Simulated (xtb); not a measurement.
C6H5, charge +1, singlet, geometry from GFN2-xTB (a state made from the parent by changing its charge); GFN2-xTB with ALPB(acetone) (xtb 6.7.1).

The xtb input:
```
$ xtb mol.xyz --gfn 2 --chrg 1 --alpb acetone --json

# file mol.xyz
11

C     -1.20625571     0.30686346     0.01768822
C     -0.47037511     1.40125300     0.00954867
C      0.89466640     1.01448359    -0.01054969
C      1.25177523    -0.31844333    -0.01835571
C      0.30117292    -1.31869719    -0.00698579
C     -1.08274824    -1.00614870     0.01322593
H     -0.76997613     2.43505510     0.01592288
H      1.62193312     1.81476787    -0.01917587
H      2.30089124    -0.58533149    -0.03373968
H      0.55764352    -2.36923774    -0.01278488
H     -1.83990468    -1.77111870     0.02234774
```

Predict the main parts of the log of this xtb run.


```
   ID    Z sym.   atoms
    1    6 C      1-6
    2    1 H      7-11

           -------------------------------------------------
          |                Calculation Setup                |
           -------------------------------------------------

           -------------------------------------------------
          |                 G F N 2 - x T B                 |
           -------------------------------------------------

      * Solvation model:               ALPB
        Solvent                        acetone
        Parameter file                 internal GFN2-xTB/ALPB
        Dielectric constant                2.0700E+01
        Reference state                gsolv [1 M gas/solution]
        Free energy shift                  5.9241E-03 Eh       3.7175E+00 kcal/mol
        Temperature                        2.9815E+02 K
        Density                            7.9000E-01 kg/L
        Solvent mass                       5.8080E+01 g/mol
        Interaction kernel             P16
        Born radius scaling (c1)           1.8274E+00
        Born radii integrator          GBOBC
        Born offset                        0.0000E+00 a0       0.0000E+00 AA
        H-bond correction              true
        Ion screening                  false
        Surface tension                    1.0000E-05 Eh       1.5569E+01 dyn/cm
        Grid points                               230 per atom

          ...................................................
          :                      SETUP                      :
          :.................................................:
          :  # basis functions                  29          :
          :  # atomic orbitals                  29          :
          :  # shells                           17          :
          :  # electrons                        28          :
          :  max. iterations                   250          :
          :  Hamiltonian                  GFN2-xTB          :
          :  restarted?                      false          :
          :  GBSA solvation                   true          :
          :  PC potential                    false          :
          :  electronic temp.          300.0000000     K    :
          :  accuracy                    1.0000000          :
          :  -> integral cutoff          0.2500000E+02      :
          :  -> integral neglect         0.1000000E-07      :
          :  -> SCF convergence          0.1000000E-05 Eh   :
          :  -> wf. convergence          0.1000000E-03 e    :
          :  Broyden damping             0.4000000          :
          :  net charge                          1          :
          :  unpaired electrons                  0          :
          ...................................................

 iter      E             dE          RMSdq      gap      omega  full diag
   1    -15.1936958 -0.151937E+02  0.693E+00    3.04       0.0  T
   2    -15.2000387 -0.634290E-02  0.404E+00    1.81       1.0  T
   3    -15.1390489  0.609898E-01  0.312E+00    3.44       1.0  T
   4    -15.2342161 -0.951672E-01  0.243E-01    2.36       1.0  T
   5    -15.2344060 -0.189915E-03  0.119E-01    2.38       1.0  T
   6    -15.2344833 -0.773339E-04  0.428E-02    2.36       1.0  T
   7    -15.2344829  0.445551E-06  0.167E-02    2.36       1.8  T
   8    -15.2344838 -0.971701E-06  0.284E-03    2.36      10.6  T
   9    -15.2344839 -0.590988E-07  0.138E-03    2.36      21.9  T
  10    -15.2344839  0.834118E-08  0.943E-04    2.36      32.0  T
  11    -15.2344839 -0.104857E-07  0.275E-04    2.36     109.7  T

   *** convergence criteria satisfied after 11 iterations ***

         :::::::::::::::::::::::::::::::::::::::::::::::::::::
         ::                     SUMMARY                     ::
         :::::::::::::::::::::::::::::::::::::::::::::::::::::
         :: total energy             -14.910204246912 Eh    ::
         :: total w/o Gsasa/hb       -14.898582037325 Eh    ::
         :: gradient norm              0.001256937141 Eh/a0 ::
         :: HOMO-LUMO gap              2.358071252219 eV    ::
         ::.................................................::
         :: SCC energy               -15.234479617385 Eh    ::
         :: -> isotropic ES            0.103458197698 Eh    ::
         :: -> anisotropic ES         -0.021772748312 Eh    ::
         :: -> anisotropic XC          0.017114171684 Eh    ::
         :: -> dispersion             -0.006208969419 Eh    ::
         :: -> Gsolv                  -0.078942505302 Eh    ::
         ::    -> Gelec               -0.067320295715 Eh    ::
         ::    -> Gsasa               -0.013399859913 Eh    ::
         ::    -> Ghb                 -0.004146490937 Eh    ::
         ::    -> Gshift               0.005924141264 Eh    ::
         :: repulsion energy           0.324275370474 Eh    ::
         :: add. restraining           0.000000000000 Eh    ::
         :: total charge               1.000000000000 e     ::
         :::::::::::::::::::::::::::::::::::::::::::::::::::::

           -------------------------------------------------
          |                Property Printout                |
           -------------------------------------------------

    * Orbital Energies and Occupations

         #    Occupation            Energy/Eh            Energy/eV
      -------------------------------------------------------------
         1        2.0000           -0.7588781             -20.6501
         2        2.0000           -0.7194987             -19.5786
         3        2.0000           -0.7070135             -19.2388
         4        2.0000           -0.6662744             -18.1302
         5        2.0000           -0.6582137             -17.9109
         6        2.0000           -0.6131602             -16.6849
         7        2.0000           -0.5942498             -16.1704
         8        2.0000           -0.5893898             -16.0381
         9        2.0000           -0.5711935             -15.5430
        10        2.0000           -0.5662619             -15.4088
        11        2.0000           -0.5331199             -14.5069
        12        2.0000           -0.5133428             -13.9688
        13        2.0000           -0.5080575             -13.8249
        14        2.0000           -0.5011817             -13.6378 (HOMO)
        15                         -0.4145242             -11.2798 (LUMO)
        16                         -0.3299737              -8.9790
        17                         -0.3060047              -8.3268
        18                         -0.1835273              -4.9940
        19                          0.0378000               1.0286
        20                          0.0737920               2.0080
        21                          0.0925888               2.5195
        22                          0.0934653               2.5433
        23                          0.1479385               4.0256
        24                          0.2819777               7.6730
        25                          0.2854381               7.7672
       ...                                ...                  ...
        29                          0.7205936              19.6084
      -------------------------------------------------------------
                  HL-Gap            0.0866575 Eh            2.3581 eV
             Fermi-level           -0.4578529 Eh          -12.4588 eV

     #   Z          covCN         q      C6AA      α(0)
     1   6 C        2.208     0.139    27.102     8.426
     2   6 C        2.902     0.005    27.910     8.662
     3   6 C        3.023     0.008    27.827     8.653
     4   6 C        2.909    -0.020    28.505     8.755
     5   6 C        3.023     0.008    27.827     8.653
     6   6 C        2.902     0.005    27.910     8.662
     7   1 H        0.926     0.190     1.152     1.678
     8   1 H        0.925     0.160     1.325     1.800
     9   1 H        0.925     0.156     1.349     1.816
    10   1 H        0.925     0.160     1.325     1.800
    11   1 H        0.926     0.190     1.152     1.678

 Mol. C6AA /au·bohr⁶  :       1388.686662
 Mol. C8AA /au·bohr⁸  :      36005.896704
 Mol. α(0) /au        :         60.583786

Wiberg/Mayer (AO) data.
largest (>0.10) Wiberg bond orders for each atom

 ---------------------------------------------------------------------------
     #   Z sym  total        # sym  WBO       # sym  WBO       # sym  WBO
 ---------------------------------------------------------------------------
     1   6 C    3.759 --     6 C    1.632     2 C    1.632     3 C    0.123
                             5 C    0.123
     2   6 C    3.964 --     1 C    1.632     3 C    1.245     7 H    0.900
                             5 C    0.145
     3   6 C    3.953 --     4 C    1.473     2 C    1.245     8 H    0.919
                             6 C    0.145     1 C    0.123
     4   6 C    3.981 --     3 C    1.473     5 C    1.473     9 H    0.917
     5   6 C    3.953 --     4 C    1.473     6 C    1.245    10 H    0.919
                             2 C    0.145     1 C    0.123
     6   6 C    3.964 --     1 C    1.632     5 C    1.245    11 H    0.900
                             3 C    0.145
     7   1 H    0.964 --     2 C    0.900
     8   1 H    0.974 --     3 C    0.919
     9   1 H    0.976 --     4 C    0.917
    10   1 H    0.974 --     5 C    0.919
    11   1 H    0.964 --     6 C    0.900
 ---------------------------------------------------------------------------

Topologies differ in total number of bonds
Writing topology from bond orders to xtbtopo.mol

molecular dipole:
                 x           y           z       tot (Debye)
 q only:        0.043      -0.011      -0.001
   full:       -0.199       0.051       0.003       0.521
molecular quadrupole (traceless):
                xx          xy          yy          xz          yz          zz
 q only:        2.195       1.470       7.598      -0.166       0.015      -9.793
  q+dip:        3.049       2.040      10.549      -0.231       0.021     -13.598
   full:        3.007       1.297       7.777      -0.192       0.020     -10.784

           -------------------------------------------------
          | TOTAL ENERGY              -14.910204246912 Eh   |
          | GRADIENT NORM               0.001256937141 Eh/α |
          | HOMO-LUMO GAP               2.358071252219 eV   |
           -------------------------------------------------

normal termination of xtb
```
